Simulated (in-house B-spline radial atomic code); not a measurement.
Whole-atom quantities along the 54-electron series, configuration [Kr] 4d10 4f8. Breit and QED terms are first order and not part of the total energy; the density at the nucleus is averaged over the nuclear charge. Computed with an all-electron radial atomic-structure program (B-spline basis): Dirac-Hartree-Fock, average of the configuration, finite nuclei.

For ions that NIST doesn't list, the configuration is carried over from the isoelectronic series.

```json
{"ion": "Sg52+", "Z": "106", "E/Z² (Eh)": "-3.4651", "Σ<r²> (bohr²)": "2.3438", "n(0)/Z³ (bohr⁻³)": "14.495", "Lamb diamagnetic shielding (ppm)": "16800.6", "repulsion over attraction": "0.083304", "Breit energy (eV)": "1654.98", "vacuum polarisation (eV)": "-529.77", "Dirac less non-relativistic energy (Eh)": "-4766.18"}
{"ion": "Bh53+", "Z": "107", "E/Z² (Eh)": "-3.484", "Σ<r²> (bohr²)": "2.2785", "n(0)/Z³ (bohr⁻³)": "15.361", "Lamb diamagnetic shielding (ppm)": "17121.3", "repulsion over attraction": "0.082141", "Breit energy (eV)": "1715.4", "vacuum polarisation (eV)": "-565.55", "Dirac less non-relativistic energy (Eh)": "-5000.18"}
{"ion": "Hs54+", "Z": "108", "E/Z² (Eh)": "-3.5033", "Σ<r²> (bohr²)": "2.2158", "n(0)/Z³ (bohr⁻³)": "16.32", "Lamb diamagnetic shielding (ppm)": "17451.4", "repulsion over attraction": "0.08098", "Breit energy (eV)": "1777.87", "vacuum polarisation (eV)": "-604.12", "Dirac less non-relativistic energy (Eh)": "-5245.08"}
{"ion": "Mt55+", "Z": "109", "E/Z² (Eh)": "?", "Σ<r²> (bohr²)": "?", "n(0)/Z³ (bohr⁻³)": "?", "Lamb diamagnetic shielding (ppm)": "?", "repulsion over attraction": "?", "Breit energy (eV)": "?", "vacuum polarisation (eV)": "?", "Dirac less non-relativistic energy (Eh)": "?"}
{"ion": "Ds56+", "Z": "110", "E/Z² (Eh)": "-3.5424", "Σ<r²> (bohr²)": "2.0973", "n(0)/Z³ (bohr⁻³)": "18.198", "Lamb diamagnetic shielding (ppm)": "18136.5", "repulsion over attraction": "0.078682", "Breit energy (eV)": "1908.88", "vacuum polarisation (eV)": "-688.51", "Dirac less non-relativistic energy (Eh)": "-5766.51"}
{"ion": "Rg57+", "Z": "111", "E/Z² (Eh)": "?", "Σ<r²> (bohr²)": "?", "n(0)/Z³ (bohr⁻³)": "?", "Lamb diamagnetic shielding (ppm)": "?", "repulsion over attraction": "?", "Breit energy (eV)": "?", "vacuum polarisation (eV)": "?", "Dirac less non-relativistic energy (Eh)": "?"}
{"ion": "Cn58+", "Z": "112", "E/Z² (Eh)": "-3.583", "Σ<r²> (bohr²)": "1.9874", "n(0)/Z³ (bohr⁻³)": "20.539", "Lamb diamagnetic shielding (ppm)": "18866.3", "repulsion over attraction": "0.076383", "Breit energy (eV)": "2049.2", "vacuum polarisation (eV)": "-786.95", "Dirac less non-relativistic energy (Eh)": "-6338.2"}
{"ion": "Fl60+", "Z": "114", "E/Z² (Eh)": "?", "Σ<r²> (bohr²)": "?", "n(0)/Z³ (bohr⁻³)": "?", "Lamb diamagnetic shielding (ppm)": "?", "repulsion over attraction": "?", "Breit energy (eV)": "?", "vacuum polarisation (eV)": "?", "Dirac less non-relativistic energy (Eh)": "?"}
{"ion": "Mc61+", "Z": "115", "E/Z² (Eh)": "-3.6468", "Σ<r²> (bohr²)": "1.837", "n(0)/Z³ (bohr⁻³)": "24.745", "Lamb diamagnetic shielding (ppm)": "20052.1", "repulsion over attraction": "0.072943", "Breit energy (eV)": "2278.76", "vacuum polarisation (eV)": "-964.56", "Dirac less non-relativistic energy (Eh)": "-7298.37"}
{"ion": "Lv62+", "Z": "116", "E/Z² (Eh)": "-3.6688", "Σ<r²> (bohr²)": "1.7903", "n(0)/Z³ (bohr⁻³)": "26.33", "Lamb diamagnetic shielding (ppm)": "20474.3", "repulsion over attraction": "0.071799", "Breit energy (eV)": "2360.83", "vacuum polarisation (eV)": "-1032.91", "Dirac less non-relativistic energy (Eh)": "-7648.29"}
{"ion": "Ts63+", "Z": "117", "E/Z² (Eh)": "-3.6914", "Σ<r²> (bohr²)": "1.7452", "n(0)/Z³ (bohr⁻³)": "28.096", "Lamb diamagnetic shielding (ppm)": "20912.8", "repulsion over attraction": "0.070652", "Breit energy (eV)": "2446.02", "vacuum polarisation (eV)": "-1107.09", "Dirac less non-relativistic energy (Eh)": "-8015.22"}
{"ion": "Og64+", "Z": "118", "E/Z² (Eh)": "-3.7145", "Σ<r²> (bohr²)": "1.7017", "n(0)/Z³ (bohr⁻³)": "30.002", "Lamb diamagnetic shielding (ppm)": "21367.7", "repulsion over attraction": "0.069503", "Breit energy (eV)": "2534.44", "vacuum polarisation (eV)": "-1187.19", "Dirac less non-relativistic energy (Eh)": "-8399.51"}
```

Fill in the row of Mt55+.

E/Z² (Eh): -3.5227; Σ<r²> (bohr²): 2.1554; n(0)/Z³ (bohr⁻³): 17.204; Lamb diamagnetic shielding (ppm): 17788.7; repulsion over attraction: 0.079831; Breit energy (eV): 1842.26; vacuum polarisation (eV): -644.7; Dirac less non-relativistic energy (Eh): -5499.81.

Fill in the row of Rg57+.

E/Z² (Eh): -3.5626; Σ<r²> (bohr²): 2.0414; n(0)/Z³ (bohr⁻³): 19.355; Lamb diamagnetic shielding (ppm): 18496.2; repulsion over attraction: 0.07753; Breit energy (eV): 1977.88; vacuum polarisation (eV): -736.12; Dirac less non-relativistic energy (Eh): -6046.21.

Fill in the row of Fl60+.

E/Z² (Eh): -3.6251; Σ<r²> (bohr²): 1.8854; n(0)/Z³ (bohr⁻³): 23.199; Lamb diamagnetic shielding (ppm): 19642.9; repulsion over attraction: 0.074092; Breit energy (eV): 2199.47; vacuum polarisation (eV): -900.63; Dirac less non-relativistic energy (Eh): -6963.29.

With what power of Z does the column «Breit energy (eV)» change over this range?

A fit of the logarithm of its size against log Z from Z = 106 to 118 has slope 3.97.

Run times: 24 timed runs behind this took 0.05 to 1.5 s of wall time each (median 0.31 s), on one thread (processor not recorded).
